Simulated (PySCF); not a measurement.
Species: Ga(CNMe)Me3, C5H12GaN.
Cartesian coordinates in Å at the PBE0-D3(BJ)/def2-SVP level; atoms count from 1:
```
atom  x, y, z in Å
Ga1    0.0107    0.0036   -1.0998
C2     0.0252   -0.0186    1.0814
N3     0.0063   -0.0204    2.2439
C4    -0.0235   -0.0232    3.6510
H5     0.4859    0.8717    4.0352
H6     0.4830   -0.9212    4.0317
H7    -1.0659   -0.0223    3.9997
C8     1.9756    0.0150   -1.4519
H9     2.1512   -0.0153   -2.5403
H10    2.4851   -0.8596   -1.0170
H11    2.4643    0.9247   -1.0681
C12   -0.9847    1.7094   -1.3921
H13   -1.0572    1.9062   -2.4750
H14   -0.4771    2.5761   -0.9392
H15   -2.0138    1.6700   -1.0005
C16   -0.9819   -1.6965   -1.4293
H17   -1.9873   -1.6883   -0.9784
H18   -0.4432   -2.5803   -1.0517
H19   -1.1156   -1.8376   -2.5150
```

The computed photoelectron lines, unassigned: C 1s: 288.66 (area 3), 292.35 (area 1), 293.81 (area 1) eV; N 1s: 406.74 eV.

Theory: delta-SCF UKS SCAN, pcX-2 on the ionised atom, pcseg-1 elsewhere, spin-free X2C (PySCF 2.14.0). Isolated species at its PBE0-D3(BJ)/def2-SVP geometry, gas phase.

Order the carbon atoms by C 1s binding energy.

288.66 eV: C8/C12/C16 (carbon bonded to Ga and 3 H); 292.35 eV: C2 (carbon bonded to Ga and N); 293.81 eV: C4 (carbon bonded to N and 3 H). The listed C 1s values span 5.15 eV, from C8/C12/C16 (bonded to 3 H and Ga) to C4 (bonded to N and 3 H).

Bonded neighbours of each site: C2: N and Ga; N3: 2 C; C4: N and 3 H; C8/C12/C16: 3 H and Ga.

Which effective nuclear charge Zeff reproduces each element's mean 1s value in the hydrogen-like formula E = 13.606 eV × Zeff²?

C (Z = 6): mean 290.4 eV, Zeff = 4.62, Z − Zeff = 1.38; N (Z = 7): mean 406.7 eV, Zeff = 5.47, Z − Zeff = 1.53. Means run over the listed sites, weighted by atom count.

Topologically equivalent atoms share the value of their first member; where this conformer doesn't relate them by symmetry, their own values could differ. The unrestricted hole states depart most from a pure doublet (⟨S²⟩ = 0.75; over 0.85 named) for C 1s of C2 (0.98), which makes this value less certain. No level of gallium is listed.

The PySCF run behind this (19 atoms in its input) took 2.8 min of wall time on one thread of Intel Xeon at 2.5 GHz, with a peak memory of 0.84 GiB. The host was shared with other jobs, which can slow a run.
